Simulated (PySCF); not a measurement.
Excitations are Tamm–Dancoff values on a coarser integration grid. The basis has no diffuse functions, so Rydberg states are missing or too high.

Cartesian coordinates (Å):
SMILES: CC(C)F
```xyz
11

C     -1.2468    -0.2652     0.2222
C      0.0069     0.5701     0.0821
C      1.2545    -0.2327    -0.2149
F     -0.1900     1.4808    -0.9771
H     -1.4120    -0.8571    -0.6798
H     -1.1541    -0.9457     1.0710
H     -2.1155     0.3729     0.3850
H      0.1550     1.1847     0.9751
H      1.1190    -0.8242    -1.1221
H      2.1105     0.4279    -0.3536
H      1.4723    -0.9115     0.6120
```
Charge 0, multiplicity 1.

Question: Predict the S1–T1 gap (TDA), HOMO and HOMO–LUMO gap from M06-2X/def2-TZVP // B3LYP-D3(BJ)/def2-TZVP run with PySCF 2.14.0.

Answer: 
The S1–T1 gap (TDA) is 0.29 eV and the HOMO is -10.76 eV. The HOMO–LUMO gap comes out as 12.62 eV.
